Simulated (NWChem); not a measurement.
# CH6BFO; SMILES of its parts BF.CO

```xyz
10

B     -0.6057    -0.9501    -0.2438
H     -0.5393    -0.8232    -1.4630
H     -1.6855    -1.2733     0.2307
F      0.5042    -1.5064     0.3313
C      0.5897     1.4085    -0.1688
O     -0.5225     0.6476     0.2969
H      0.5381     1.5549    -1.2583
H      1.4797     0.8192     0.0776
H      0.6229     2.3724     0.3574
H     -1.3614     1.0798     0.0909
```
Atoms are numbered in this order, from 1.

Level: PBE0/def2-SVP (NWChem), optimised geometry, unscaled harmonic frequencies. 

Task: List the harmonic frequencies with IR intensities, and the thermochemistry.

Result: 
```csv
frequency (cm⁻¹),IR intensity (km/mol)
86,4.3
168,0.1
239,2.1
377,45.7
488,58.6
625,139.2
897,29.7
1010,23.3
1051,115.8
1077,51.8
1109,128.7
1181,16.4
1195,53.9
1286,146.1
1354,47.1
1452,0.9
1470,11.5
1483,12.3
2461,166.8
2529,306.4
3072,22.8
3180,10.9
3222,0.1
3857,114.8
```

```
Quantity                                                                           Result
-----------------------------------------------------------------------  ----------------
zero-point energy                                                           49.8 kcal/mol
thermal correction to the enthalpy at 298.15 K (with zero-point energy)     54.0 kcal/mol
heat capacity Cv                                                         18.1 cal/(mol K)
entropy at 298.15 K and 1 atm (symmetry number 1)                        73.6 cal/(mol K)
dipole moment                                                                      5.13 D
```

Rigid rotor and harmonic oscillator; modes under 100 cm⁻¹ make the entropy uncertain.
